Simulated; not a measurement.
Cn I, configuration [Rn] 5f14 6d9 7s2 7d1 (a chosen configuration; the ground configuration is not known). All-electron calculation, Dirac Kohn-Sham, OLYP, spin-unpolarised, spherical densities, finite nucleus; open shells fill j = l - 1/2 first; Fermi nuclear charge, rms radius 6.07 fm (estimated from 0.836 A^(1/3) + 0.57 fm). Program: a radial shooting solver on a logarithmic mesh with Libxc functionals.

X-ray form factor f0, the Fourier transform of the density (f0(0) = 112):

| sin(theta)/lambda (1/angstrom) | f0 (electrons) |
|---|---|
| 0.05 | 109.840 |
| 0.1 | 106.326 |
| 0.15 | 101.560 |
| 0.2 | 96.197 |
| 0.25 | 90.827 |
| 0.3 | 85.733 |
| 0.4 | 76.697 |
| 0.5 | 69.077 |
| 0.6 | 62.591 |
| 0.8 | 52.288 |
| 1 | 44.722 |
| 1.25 | 37.899 |
| 1.5 | 32.821 |
| 2 | 25.033 |

The calculation behind this needed 0.42 s of wall time on one thread (processor not recorded).
